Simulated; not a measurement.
The numbers below are computed, except where a source is named.
Ir I, 77 electrons, occupied as [Xe] 4f14 5d6.5 6s2 7s0.5 (fractional occupations, a model configuration). Code: a radial shooting solver on a logarithmic mesh with Libxc functionals. Model: scalar-relativistic Kohn-Sham, SOGGA, spin-polarised, spherical densities, point nucleus; open shells are filled with parallel spins first (spin-orbit coupling, left out, can overturn this in heavy ions).

Local quantities along the radius. ELF = 1/(1 + alpha^2) is the electron localisation function; alpha = (tau - tau_W)/tau_unif compares the Pauli kinetic energy density with that of the uniform gas (summed over spins); s = |grad rho|/(2 (3 pi^2)^(1/3) rho^(4/3)) is the reduced gradient; 4 pi r^2 rho is in e/bohr. tau is taken from the large components.

| r (bohr) | ELF | alpha | s | 4 pi r^2 rho |
|---|---|---|---|---|
| 0.0007707 | 1.000 | 0.02187 | 1.039 | 6.234 |
| 0.001087 | 0.999 | 0.02332 | 0.8618 | 10.48 |
| 0.001521 | 0.999 | 0.02583 | 0.7409 | 17.07 |
| 0.002146 | 0.999 | 0.03024 | 0.6588 | 27.35 |
| 0.003003 | 0.999 | 0.03778 | 0.6117 | 41.71 |
| 0.004236 | 0.997 | 0.05201 | 0.5932 | 60.80 |
| 0.005975 | 0.993 | 0.08096 | 0.6035 | 82.05 |
| 0.008361 | 0.979 | 0.1452 | 0.6415 | 99.41 |
| 0.01179 | 0.910 | 0.3150 | 0.7013 | 106.2 |
| 0.0165 | 0.642 | 0.7462 | 0.7253 | 100.2 |
| 0.02328 | 0.345 | 1.377 | 0.5597 | 94.18 |
| 0.03257 | 0.444 | 1.120 | 0.3096 | 109.2 |
| 0.04595 | 0.714 | 0.6336 | 0.3167 | 138.4 |
| 0.0643 | 0.670 | 0.7016 | 0.4554 | 136.9 |
| 0.0907 | 0.357 | 1.343 | 0.3947 | 111.8 |
| 0.1269 | 0.556 | 0.8940 | 0.2114 | 125.2 |
| 0.179 | 0.699 | 0.6567 | 0.4098 | 120.8 |
| 0.2505 | 0.291 | 1.562 | 0.4244 | 74.04 |
| 0.3534 | 0.594 | 0.8269 | 0.1723 | 81.41 |
| 0.4985 | 0.670 | 0.7012 | 0.4359 | 67.88 |
| 0.6975 | 0.350 | 1.363 | 0.5701 | 31.14 |
| 0.9839 | 0.527 | 0.9467 | 0.4532 | 18.64 |
| 1.377 | 0.569 | 0.8707 | 0.6563 | 10.55 |
| 1.942 | 0.378 | 1.282 | 0.8362 | 4.454 |
| 2.718 | 0.398 | 1.230 | 1.123 | 1.795 |
| 3.834 | 0.276 | 1.621 | 2.107 | 0.4696 |
| 5.364 | 0.011 | 9.499 | 2.881 | 0.08728 |
| 7.567 | 0.804 | 0.4935 | 0.5788 | 0.07202 |
| 10.59 | 1.000 | 0.008101 | 2.217 | 0.05340 |
| 14.94 | 1.000 | 0.0001483 | 5.522 | 0.01141 |
| 20.9 | 1.000 | 1.561e-06 | 20.10 | 0.0006718 |

On this mesh the ELF has minima near r = 0.028, 0.091, 0.25, 0.70, 2.3, 5.4 bohr, which separate the shells, and maxima near 0.054 (0.74), 0.15 (0.70), 0.42 (0.71), 1.2 (0.61), 2.7 (0.40).

Cost: the calculation behind this needed 0.46 s of wall time on one thread (processor not recorded).
